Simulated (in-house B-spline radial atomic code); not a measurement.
Radial electron density of the francium ion Fr⁺, [Xe] 4f14 5d10 6s2 6p6. Computed with a B-spline radial code for spherical atoms: scalar-relativistic (X2C) wB97X, spin-polarised, spherical fractional occupations, Fermi nucleus of rms radius 5.6951 fm.

One-electron X2C: radii and densities carry no picture-change correction, so inner-shell <1/r> comes out high (for 1s by about 2 % at Z = 33, 5 % at 54, 10 % at 75, 30 % at 118) and <r> low.

Columns: r (bohr), 4πr²n(r) (electrons per bohr), bar.

```
 0.00023     4.59 #
0.000287    6.121 ##
0.000358    8.107 ##
0.000447    10.69 ###
0.000559    14.06 ####
0.000697    18.32 #####
0.000871    23.78 ######
 0.00109    30.69 ########
 0.00136    39.11 ##########
 0.00169    49.07 #############
 0.00212    61.31 ################
 0.00264    74.74 ####################
  0.0033    89.45 #######################
 0.00412    104.1 ###########################
 0.00514    117.1 ###############################
 0.00642    126.6 #################################
 0.00801    130.6 ##################################
    0.01    128.1 ##################################
  0.0125    120.2 ################################
  0.0156    111.4 #############################
  0.0195    108.5 ############################
  0.0243    117.7 ###############################
  0.0303    138.7 ####################################
  0.0379    161.1 ##########################################
  0.0473    167.6 ############################################
  0.0591    152.5 ########################################
  0.0737    133.4 ###################################
  0.0921    136.1 ####################################
   0.115    155.7 #########################################
   0.144    152.9 ########################################
   0.179    117.6 ###############################
   0.224    93.45 #########################
   0.279    104.9 ############################
   0.349    108.2 ############################
   0.435    77.13 ####################
   0.544    44.71 ############
   0.679    33.84 #########
   0.847    28.69 ########
    1.06    18.98 #####
    1.32    11.06 ###
    1.65     7.39 ##
    2.06    5.198 #
    2.57    2.946 #
    3.21     1.19 
    4.01   0.3088 
       5  0.04827 
    6.24 0.004165 
     7.8 0.0001628
```

On this grid the curve has 4 maxima, near 0.00801, 0.0473, 0.115, 0.349 bohr.

The 6s up radial function P(r) = rR(r), positive near the nucleus:

```csv
r (bohr),P
0.00023,0.02747
0.000358,0.03647
0.000559,0.04792
0.000871,0.06207
0.00136,0.07903
0.00212,0.09761
0.0033,0.1147
0.00514,0.1235
0.00801,0.1117
0.0125,0.06257
0.0195,-0.03179
0.0303,-0.1373
0.0473,-0.1485
0.0737,0.03641
0.115,0.2284
0.179,-0.007098
0.279,-0.3205
0.435,0.1514
0.679,0.4323
1.06,-0.4108
1.65,-0.8889
2.57,-0.4703
4.01,-0.08919
6.24,-0.004857
```

Run time: the run behind this took 8.8 s on one thread (processor not recorded).
